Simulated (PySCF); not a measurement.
Two species compared at the same levels of theory.

First species: C₈H₁₄OSi.
SMILES with atom numbers: `[CH:1]#[C:2][Si@:3]1([CH3:4])[CH2:5][C@H:6]([O:7][CH2:8][CH3:9])[CH2:10]1` (hydrogens: H11 on C1; H12, H13, H14 on C4; H15, H16 on C5; H17 on C6; H18, H19 on C8; H20, H21, H22 on C9; H23, H24 on C10)

Second species: C₈H₁₄OSi.
Atom-mapped SMILES: `[CH3:1][C:2]#[C:3][SiH2:4][O:5][CH2:6]/[CH:7]=[CH:8]/[CH2:9][CH3:10]` (hydrogens: H11, H12, H13 on C1; H14, H15 on Si4; H16, H17 on C6; H18 on C7; H19 on C8; H20, H21 on C9; H22, H23, H24 on C10)

Levels: PBE0/pcSseg-1 for dipole moment, HOMO energy, LUMO energy and HOMO–LUMO gap; GFN2-xTB for rotational constant A and rotational constant C. Geometries: GFN2-xTB. All species are isolated and taken at one optimised geometry, non-relativistic unless stated; the electronic structure was computed with PySCF and density fitting.

The conformers computed, where there is a choice (atom-mapped SMILES and torsion angles):
- `[CH:1]#[C:2][Si@:3]1([CH3:4])[CH2:5][C@H:6]([O:7][CH2:8][CH3:9])[CH2:10]1`: C5–C6–O7–C8 175°, C6–O7–C8–C9 -174°
- `[CH3:1][C:2]#[C:3][SiH2:4][O:5][CH2:6]/[CH:7]=[CH:8]/[CH2:9][CH3:10]`: C3–Si4–O5–C6 -57°, Si4–O5–C6–C7 179°, O5–C6–C7–C8 125°, C7–C8–C9–C10 118°

Values for the first species:

* Dipole moment: 1.32 D
* HOMO energy: -7.08 eV
* LUMO energy: -0.04 eV
* HOMO–LUMO gap: 7.04 eV
* Rotational constant A: 2.126 GHz
* Rotational constant C: 0.480 GHz

**Question.** Estimate the same properties for the second species, and the change in each.

**Answer.** 
```tsv
property	first	second	second less first
dipole moment	1.32 D	2.05 D	+0.73 D
HOMO energy	-7.08 eV	-7.22 eV	-0.14 eV
LUMO energy	-0.04 eV	-0.12 eV	-0.08 eV
HOMO–LUMO gap	7.04 eV	7.10 eV	+0.06 eV
rotational constant A	2.126 GHz	2.896 GHz	+0.770 GHz
rotational constant C	0.480 GHz	0.295 GHz	-0.185 GHz
```

On the first: In atomic units the dipole is 0.52 e·bohr (1 au = 2.5417 D). A dipole of 1.32 D is allowed in C1, and pure rotational transitions are dipole-allowed.

On the second: The dipole matches unit charges of opposite sign 0.43 Å apart (1 e·Å = 4.8032 D).

Of two timed runs behind this (PBE0/pcSseg-1 NMR shielding; inputs of 24 atoms), the shorter took 3.2 min of wall time and the longer 4.1 min, on one thread of Intel Xeon at 2.5 GHz. The hosts were shared with other jobs, which can slow a run.
